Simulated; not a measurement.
Cm LI, 46 electrons, occupied as [Kr] 4d10. Calculated with a radial shooting solver on a logarithmic mesh with Libxc functionals: Dirac Kohn-Sham, BLYP, spin-unpolarised, spherical densities, finite nucleus; Fermi nuclear charge, rms radius 5.8153 fm.

Normalised radial functions P(r) = r R(r) (large component), r in bohr:

r,3d3/2,4p3/2
0.001717,0.0012,0.0214
0.002183,0.0020,0.0328
0.002775,0.0034,0.0499
0.003528,0.0058,0.0753
0.004485,0.0100,0.1125
0.005701,0.0175,0.1660
0.007247,0.0307,0.2406
0.00914,0.0528,0.3373
0.01162,0.0920,0.4649
0.01477,0.1587,0.6168
0.01878,0.2693,0.7767
0.02387,0.4460,0.9094
0.03035,0.7144,0.9552
0.03858,1.0947,0.8354
0.04904,1.5841,0.4800
0.06185,2.1135,-0.0913
0.07862,2.6048,-0.7864
0.09995,2.8677,-1.2822
0.1271,2.7430,-1.1956
0.1615,2.2034,-0.3439
0.2053,1.4250,0.9612
0.261,0.7044,1.9697
0.3318,0.2488,2.0690
0.4185,0.0610,1.4107
0.532,0.0085,0.6076
0.6763,0.0006,0.1559
0.8597,0.0000,0.0217

3d3/2: eigenvalue -6566.1 eV, 0 radial nodes, <r> = 0.126 bohr, 90 % of the charge inside 0.196 bohr. 4p3/2: eigenvalue -3268.1 eV, 2 radial nodes at r = 0.0599, 0.173 bohr, <r> = 0.306 bohr, 90 % of the charge inside 0.438 bohr.

Timing: the run behind this took 0.13 s (wall time) on one thread (processor not recorded).
